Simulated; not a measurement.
Task: The mean radii <r> (bohr) of the occupied orbitals of an atom or ion are listed with their occupations. Calculated with a radial shooting solver on a logarithmic mesh with Libxc functionals: Dirac Kohn-Sham, BLYP, spin-unpolarised, spherical densities, finite nucleus; Fermi nuclear charge, rms radius of each element as measured or else 0.836 A^(1/3) + 0.57 fm.

orbital  occ.      <r>
1s1/2       2  0.01260
2s1/2       2  0.05203
2p1/2       2  0.04176
2p3/2       4  0.05270
3s1/2       2   0.1358
3p1/2       2   0.1271
3p3/2       4   0.1467
3d3/2       4   0.1260
3d5/2       6   0.1317
4s1/2       2   0.2937
4p1/2       2   0.2909
4p3/2       4   0.3288
4d3/2       4   0.3234
4d5/2       6   0.3344
4f5/2       6   0.3189
4f7/2       8   0.3243
5s1/2       2   0.6016
5p1/2       2   0.6213
5p3/2       4   0.7009
5d3/2       4   0.7709
5d5/2       6   0.7982
6s1/2       2    1.309
6p1/2       2    1.451
6p3/2       4    1.702
5f5/2       6    1.134
5f7/2       1    1.168
7s1/2       2    3.668
6d3/2       2    2.796

Name the element and its charge. Open shells, if any, fill j = l - 1/2 first.

Result: Z = 97, berkelium, charge 0: Bk in [Rn] 5f7 6d2 7s2. The 1s radius gives Z: for a bare nucleus <r> = (2 gamma + 1)/(2Z) with gamma = sqrt(1 - (Z/c)^2), 0.01244 bohr for Z = 97, and screening makes it slightly larger (0.01260 here). The occupations add up to 97, and the charge is Z minus that.

Cost: the calculation behind this took 0.2 s on one thread (processor not recorded).
